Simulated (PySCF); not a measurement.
bifluoride (F2H), SMILES F.[F-] (of its parts, which are bonded in the computed structure), charge -1, multiplicity 1. Atoms are numbered in the order given.

```xyz
3

F      0.0000     0.0000     1.1504
H      0.0000     0.0000     0.0000
F      0.0000     0.0000    -1.1504
```
Charge -1, spin multiplicity 1.

Coordinates come from a B3LYP-D3(BJ)/def2-TZVPD optimisation.

Method: PBE0/pcSseg-2 run with PySCF.

GIAO shieldings, no solvent; atoms alike by connectivity are averaged. δ = σ(ref) − σ: ¹⁹F against CFCl3 (σ = 165.8 ppm); ¹H against TMS (σ = 31.54 ppm), references at their B3LYP-D3(BJ)/def2-TZVP geometries, non-relativistic.

```
nucleus   atoms  count  δ (ppm)
-------  ------  -----  -------
¹⁹F      F1, F3      2   -232.9
¹H           H2      1    18.18
```
